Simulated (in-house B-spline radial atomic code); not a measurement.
**LDA VWN5 excitations of the moscovium ion Mc³⁺**

Method: LDA VWN5. Computed with a B-spline radial code for spherical atoms: linear response of the closed shell [Rn] 5f14 6d10 7s2 with the functional's adiabatic kernel; scalar-relativistic (spin-free one-electron X2C), finite nucleus, no spin-orbit coupling, no double excitations, S, P, D and F terms only; shells from n = 5 respond. Only terms of natural parity with L up to 3 were computed.

The configuration is carried over from the isoelectronic series.

Spin-orbit coupling is strong here, so these LS terms don't match observed levels.

Command:
```bash
python run_td.py task.json out
```
Settings (radii: box in bohr, nucleus in fm):
```
Z                        115
electrons                112
configuration            [Rn] 5f14 6d10 7s2
hamiltonian              x2c
method                   lda,vwn
box_radius               4.5
wall_radius              4.5
rms_radius               6.10357
intervals                64
```

Cost of the run: 2.7 s on 1 thread of Intel(R) Xeon(R) Platinum 8488C (Sapphire Rapids) (shared host).

Confined states, up to the first strongly mixed one, which can leave gaps near the end. Labels give the largest channel, * marks a mixed state, and oscillator strengths are full-response dipole values. Semilocal kernels can invert the small singlet-triplet splittings of Rydberg terms. Energies in eV:

```csv
state,full response,Tamm-Dancoff,oscillator strength
7s → 7p 3P,17.152,17.189,-
7s → 7p 1P,?,?,?
6d → 7p 3P,21.751,21.771,-
6d → 7p 3F,21.875,21.888,-
6d → 7p 1F,22.422,22.430,-
6d → 7p 1P,23.938,24.264,1.96
7s → 6f 3F,34.24,34.26,-
7s → 6f 1F,35.16,35.18,-
7s → 7d 3D,35.23,35.24,-
7s → 7d 1D,35.65,35.66,-
7s → 8s 3S,37.09,37.10,-
7s → 8s 1S,37.80,37.81,-
6d → 6f 3P,38.36,38.39,-
6d → 6f 3F,38.89,38.90,-
6d → 7d 3S,39.23,39.24,-
6d → 7d 3D,?,?,-
6d → 6f 1F,39.80,39.84,-
6d → 7d 1D,40.31,40.33,-
6d → 8s 3D,41.72,41.73,-
6d → 8s 1D,42.09,42.11,-
6d → 6f 1P,44.05,44.96,7.87
6d → 7d 1S,45.32,46.11,-
```

Q: Where does 7s → 7p 1P lie?

A: At 19.094 eV in full response, 19.290 eV in Tamm-Dancoff, oscillator strength 0.864.

Q: Where does 6d → 7d 3D lie?

A: At 39.81 eV in full response, 39.81 eV in Tamm-Dancoff.

Q: How large is the singlet-triplet splitting of 7s → 7p (P terms) in Tamm-Dancoff?

A: 2.1 eV, from the unrounded values.

Q: What polarisabilities and dispersion coefficient does the method give?

A: Dipole 8.659 bohr³, quadrupole 19.7 bohr⁵, C6 72.51 hartree·bohr⁶ for two such species.
